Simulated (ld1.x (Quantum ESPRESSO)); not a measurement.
**Pseudopotential generation for einsteinium (Es): PAW, PBEsol, non-relativistic.**

Input for ld1.x (Quantum ESPRESSO) 7.5:

```
&input
   title='Es', zed=99., rel=0, dft='PBESOL', iswitch=3,
   config='[Rn] 5f10 6d0 7s0 7p0',
   nld=4, rlderiv=3.25, eminld=-7.0, emaxld=5.0, deld=0.02
 /
 &inputp
   pseudotype=3, lpaw=.true., tm=.true., lloc=-2, rcloc=1.85,
   nlcc=.true., new_core_ps=.true.,
   which_augfun='BESSEL', rmatch_augfun=1.10,
   file_pseudopw='Es.UPF', file_wfcaegen='ae.wfc', file_wfcncgen='nc.wfc', file_beta='beta', file_chi='chi', file_wfcusgen='us.wfc'
 /
8
6S  1  0   2.00   0.00  1.90  2.20  0.0
7S  2  0   0.00   0.00  1.90  2.20  0.0
6P  2  1   6.00   0.00  2.50  2.80  0.0
7P  3  1   0.00   0.00  2.50  2.80  0.0
6D  3  2   0.00   0.00  2.20  3.00  0.0
6D  3  2   0.00  -0.60  2.20  3.00  0.0
5F  4  3  10.00   0.00  1.25  1.55  0.0
5F  4  3   0.00  -1.85  1.25  1.55  0.0
 &test
   configts(1)='5f10 6s2 6p6 6d0 7s0 7p0'
 /
```

Command:

```bash
ld1.x < Es.in > Es.out
```

The program printed (shortened: banner, matrices, multipoles, cross overlaps and the repeated all-electron block are left out):

```
Program LD1 v.7.5
     --------------------------- All-electron run ----------------------------

     Es

     atomic number is 99.00
     dft =PBESOL   lsd =0 sic =0 latt =0  beta=0.20 tr2=1.0E-14
     Exchange-correlation= PBESOL
                           (   1   4  10   8   0   0   0)
     mesh =1297 r(mesh) =  99.97100 a.u. xmin = -7.00 dx = 0.01250
     1 Ry =  13.60569312 eV

     n l     nl                  e(Ry)          e(Ha)          e(eV)
     1 0     1S 1( 2.00)     -8598.3542     -4299.1771   -116986.5687
     2 0     2S 1( 2.00)     -1515.2826      -757.6413    -20616.4694
     2 1     2P 1( 6.00)     -1469.9220      -734.9610    -19999.3078
     3 0     3S 1( 2.00)      -392.4202      -196.2101     -5339.1481
     3 1     3P 1( 6.00)      -369.8399      -184.9199     -5031.9280
     4 0     4S 1( 2.00)      -104.0551       -52.0276     -1415.7422
     4 1     4P 1( 6.00)       -93.3521       -46.6761     -1270.1203
     3 2     3D 1(10.00)      -327.6068      -163.8034     -4457.3169
     5 0     5S 1( 2.00)       -24.2420       -12.1210      -329.8286
     5 1     5P 1( 6.00)       -19.8944        -9.9472      -270.6770
     4 2     4D 1(10.00)       -73.3083       -36.6542      -997.4103
     6 0     6S 1( 2.00)        -4.8038        -2.4019       -65.3595
     5 2     5D 1(10.00)       -12.1780        -6.0890      -165.6908
     4 3     4F 1(14.00)       -45.3027       -22.6514      -616.3747
     6 1     6P 1( 6.00)        -3.5763        -1.7882       -48.6587
     5 3     5F 1(10.00)        -3.0864        -1.5432       -41.9924
     6 2     6D 1( 0.00)        -1.8088        -0.9044       -24.6096
     7 0     7S 1( 0.00)        -1.4967        -0.7484       -20.3639
     7 1     7P 1( 0.00)        -1.1883        -0.5941       -16.1670

     final scf error:  5.5E-15 reached in  26 iterations

     Etot =  -61084.467952 Ry,  -30542.233976 Ha, -831096.525537 eV

     Ekin =   61072.088217 Ry,   30536.044108 Ha,  830928.090658 eV
     Encl = -144767.822185 Ry,  -72383.911093 Ha,-1969666.562738 eV
     Eh   =   23580.871901 Ry,   11790.435951 Ha,  320834.106658 eV
     Exc  =    -969.605884 Ry,    -484.802942 Ha,  -13192.160115 eV

     normalization and overlap integrals

     s(1S/1S) =  1.000000  <r> =   0.0153  <r2> =    0.0003  r(max) =   0.0101
     s(2S/2S) =  1.000000  <r> =   0.0637  <r2> =    0.0048  r(max) =   0.0546
     s(2P/2P) =  1.000000  <r> =   0.0537  <r2> =    0.0035  r(max) =   0.0425
     s(3S/3S) =  1.000000  <r> =   0.1578  <r2> =    0.0283  r(max) =   0.1466
     s(3P/3P) =  1.000000  <r> =   0.1493  <r2> =    0.0257  r(max) =   0.1377
     s(4S/4S) =  1.000000  <r> =   0.3323  <r2> =    0.1240  r(max) =   0.3182
     s(4P/4P) =  1.000000  <r> =   0.3304  <r2> =    0.1235  r(max) =   0.3142
     s(3D/3D) =  1.000000  <r> =   0.1290  <r2> =    0.0193  r(max) =   0.1072
     s(5S/5S) =  1.000000  <r> =   0.6716  <r2> =    0.5035  r(max) =   0.6407
     s(5P/5P) =  1.000000  <r> =   0.6955  <r2> =    0.5422  r(max) =   0.6570
     s(4D/4D) =  1.000000  <r> =   0.3239  <r2> =    0.1203  r(max) =   0.2989
     s(6S/6S) =  1.000000  <r> =   1.5015  <r2> =    2.5120  r(max) =   1.3735
     s(5D/5D) =  1.000000  <r> =   0.7589  <r2> =    0.6530  r(max) =   0.6907
     s(4F/4F) =  1.000000  <r> =   0.3056  <r2> =    0.1082  r(max) =   0.2509
     s(6P/6P) =  1.000000  <r> =   1.6695  <r2> =    3.1202  r(max) =   1.4991
     s(5F/5F) =  1.000000  <r> =   1.0147  <r2> =    1.2285  r(max) =   0.8125
     s(6D/6D) =  1.000000  <r> =   2.2546  <r2> =    5.7694  r(max) =   1.9249
     s(7S/7S) =  1.000000  <r> =   3.3942  <r2> =   12.7642  r(max) =   3.1736
     s(7P/7P) =  1.000000  <r> =   3.8771  <r2> =   16.6897  r(max) =   3.5962

     ------------------------ End of All-electron run ------------------------

     --------------------- Generating PAW atomic setup --------------------

      Generating local potential from pseudized AE potential:
      Matching radius rcloc =   1.8500
      Enforcing V''(0)=0 (lloc=-2)

      Local pseudo, rcloc= 1.831 Estimated cut-off energy=     9.40 Ry

      Computing core charge for nlcc:

       r > 0.86 : true rho core
      Core charge pseudized with two Bessel functions
      Integrated core pseudo-charge :  32.05
      Wfc-us  6S rcutus= 2.181  Estimated cut-off energy=    11.43 Ry
      Wfc-us  7S rcutus= 2.181  Estimated cut-off energy=    22.50 Ry
      Wfc-us  6P rcutus= 2.801  Estimated cut-off energy=    11.19 Ry
      Wfc-us  7P rcutus= 2.801  Estimated cut-off energy=    21.01 Ry
      Wfc-us  6D rcutus= 3.019  Estimated cut-off energy=    13.05 Ry
      Wfc-us  6D rcutus= 3.019  Estimated cut-off energy=    22.40 Ry
      Wfc-us  5F rcutus= 1.537  Estimated cut-off energy=    68.20 Ry
      Wfc-us  5F rcutus= 1.537  Estimated cut-off energy=    91.31 Ry

     Required augmentation: BESSEL   radius:    1.100000
     Suggested rho cutoff for augmentation: 125.35 Ry

     Estimated PAW energy =-1210.955250 Ryd

     ------------------- End of pseudopotential generation -------------------

     Computing logarithmic derivative in   3.23377
     Computing logarithmic derivative in   3.23377
     Computing the partial wave expansion
     R is outside the sphere for l=    0 j= 0.00
     R is outside the sphere for l=    0 j= 0.00
     R is outside the sphere for l=    1 j= 0.00
     R is outside the sphere for l=    1 j= 0.00
     R is outside the sphere for l=    2 j= 0.00
     R is outside the sphere for l=    2 j= 0.00
     R is outside the sphere for l=    3 j= 0.00
     R is outside the sphere for l=    3 j= 0.00

     ---------------------- Testing the pseudopotential ----------------------

     Es

     atomic number is 99.00   valence charge is 21.00
     dft = SLA  PW   PSX  PSC   lsd =0 sic =0 latt =0  beta=0.20 tr2=1.0E-14
     mesh =1297 r(mesh) =  99.97100 xmin = -7.00 dx = 0.01250

     n l     nl             e AE (Ry)        e PS (Ry)    De AE-PS (Ry)
     4 3     5F   1(10.00)       -3.08638       -3.08638       -0.00000
     1 0     6S   1( 2.00)       -4.80383       -4.80383        0.00000
     2 1     6P   1( 6.00)       -3.57635       -3.57635       -0.00000
     3 2     6D   1( 0.00)       -1.80877       -1.80877       -0.00000
     2 0     7S   1( 0.00)       -1.49672       -1.49672        0.00000
     3 1     7P   1( 0.00)       -1.18825       -1.18825        0.00000

     eps = 1.9E-15  iter =  8

     Etot =  -61084.467952 Ry,  -30542.233976 Ha, -831096.525537 eV
     Etotps = -1210.955250 Ry,    -605.477625 Ha,  -16475.885512 eV

     Ekin =     577.729334 Ry,     288.864667 Ha,    7860.408021 eV
     Encl =   -1047.136646 Ry,    -523.568323 Ha,  -14247.019867 eV
     Ehrt =     228.057951 Ry,     114.028975 Ha,    3102.886493 eV
     Ecxc =    -969.605888 Ry,    -484.802944 Ha,  -13192.160159 eV
     (Ecc =    -111.573065 Ry,     -55.786532 Ha,   -1518.028878 eV)

     ---------------------- End of pseudopotential test ----------------------
```

The ghost test of this file was not conclusive. Its overlap operator is not positive definite in a basis up to 400 Ry (lowest eigenvalue d -0.15), so the file is unfit for use: the generalised eigenproblem breaks down once the basis is large enough, and its test numbers describe a broken file.

Generation and configuration tests took about 1.8 s on one core of a shared server CPU.
